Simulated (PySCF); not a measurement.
Job file and geometry (Å, from GFN2-xTB) of an NMR shielding run on SMILES [CH2](/C=C\C)[Ge@H]([PH2])[S]C, C5H13GePS, GIAO PBE0/pcSseg-1 NMR shielding, non-relativistic, gas phase in PySCF; density fitting, a coarse starting grid and PySCF grid level 2 are the driver's defaults:

```
$ OMP_NUM_THREADS=1 python probes_run.py task.json out

{"job": {"kind": "nmr", "xc": "PBE0", "basis": "pcSseg-1"}, "charge": 0, "multiplicity": 1}
C     -2.970508     0.975488    -0.019845
C     -2.707267    -0.308854     0.696263
C     -1.764515    -1.204180     0.426002
C     -0.738726    -1.122097    -0.642000
Ge     0.998706    -0.375559     0.090195
P      1.266496     1.949909     0.150391
S      2.691644    -1.307811    -1.051240
C      4.053660    -0.306083    -0.368710
H     -3.919337     0.916602    -0.556816
H     -2.185041     1.217509    -0.732792
H     -3.054901     1.787568     0.702739
H     -3.390301    -0.510933     1.511357
H     -1.700537    -2.086410     1.050447
H     -1.053841    -0.492625    -1.472882
H     -0.507496    -2.111927    -1.033631
H      1.160975    -0.854022     1.551602
H     -0.020048     2.130485     0.627023
H      0.862677     2.086695    -1.172101
H      4.974459    -0.747440    -0.733309
H      3.963996     0.718754    -0.719173
H      4.030986    -0.338127     0.716738
```

Problem. Write the output of this run.

Solution. 
```
coarse grid: 78184 points
cycle   1  E = -3013.7674193307  dE = -1.239e-01  |g| = 9.496e-01  |ddm| = 4.154e+00
cycle   2  E = -3013.7197605552  dE =  4.766e-02  |g| = 1.039e+00  |ddm| = 1.335e+00
cycle   3  E = -3013.8591530877  dE = -1.394e-01  |g| = 1.133e-01  |ddm| = 8.963e-01
cycle   4  E = -3013.8616419885  dE = -2.489e-03  |g| = 3.883e-02  |ddm| = 1.786e-01
cycle   5  E = -3013.8620868085  dE = -4.448e-04  |g| = 1.137e-02  |ddm| = 5.750e-02
cycle   6  E = -3013.8621175364  dE = -3.073e-05  |g| = 3.796e-03  |ddm| = 1.303e-02
cycle   7  E = -3013.8621211482  dE = -3.612e-06  |g| = 8.296e-04  |ddm| = 3.809e-03
final grid: 162592 points
cycle   8  E = -3013.8621629676  dE =  1.721e-08  |g| = 1.113e-03  |ddm| = 2.804e-03
cycle   9  E = -3013.8621625752  dE =  3.923e-07  |g| = 1.664e-03  |ddm| = 2.519e-03
cycle  10  E = -3013.8621632704  dE = -6.951e-07  |g| = 2.081e-04  |ddm| = 1.494e-03
cycle  11  E = -3013.8621632810  dE = -1.063e-08  |g| = 2.214e-05  |ddm| = 1.982e-04
cycle  12  E = -3013.8621632811  dE = -1.241e-10  |g| = 5.616e-06  |ddm| = 3.035e-05
converged SCF energy = -3013.8621632811

GIAO shielding tensors (ppm)
atom      isotropic    diamagn.    paramagn.     s11        s22        s33       span
  0 C      170.129     249.651     -79.522    153.634    176.149    180.604     26.971
  1 C       54.544     255.382    -200.838    -57.108     61.991    158.748    215.856
  2 C       55.241     257.234    -201.993    -57.498     66.021    157.200    214.698
  3 C      160.169     252.931     -92.762    133.721    164.544    182.243     48.522
  4 Ge    1319.680    2760.097   -1440.417   1175.729   1319.761   1463.550    287.821
  5 P      607.225     968.867    -361.641    533.602    619.553    668.521    134.919
  6 S      677.031    1059.759    -382.728    565.381    620.670    845.042    279.661
  7 C      170.312     250.903     -80.591    159.477    165.338    186.119     26.642
  8 H       29.926      27.147       2.778     25.633     26.765     37.378     11.745
  9 H       29.611      33.481      -3.870     25.107     29.976     33.751      8.644
 10 H       30.041      29.762       0.279     26.688     27.705     35.729      9.041
 11 H       26.009      30.115      -4.106     23.187     26.155     28.684      5.496
 12 H       25.869      31.852      -5.983     22.455     26.038     29.112      6.657
 13 H       29.137      33.463      -4.326     25.656     28.374     33.382      7.726
 14 H       29.585      31.894      -2.309     23.711     29.116     35.928     12.217
 15 H       26.363      31.599      -5.236     20.102     22.139     36.847     16.745
 16 H       30.552      32.721      -2.169     24.575     28.194     38.887     14.311
 17 H       30.606      31.721      -1.115     26.127     27.358     38.334     12.206
 18 H       29.696      27.482       2.213     23.488     26.328     39.272     15.784
 19 H       29.565      30.318      -0.753     22.951     29.266     36.478     13.527
 20 H       29.765      30.149      -0.385     24.353     27.806     37.135     12.782
```

Relativistic effects, spin–orbit coupling among them, are left out; they matter for Ge and for the light atoms bonded to it.

Size and cost of the density-fitted run: 239 basis functions, 2.3 min wall time on 1 thread of an Arm Neoverse N1, shared host; peak memory 1.2 GiB.
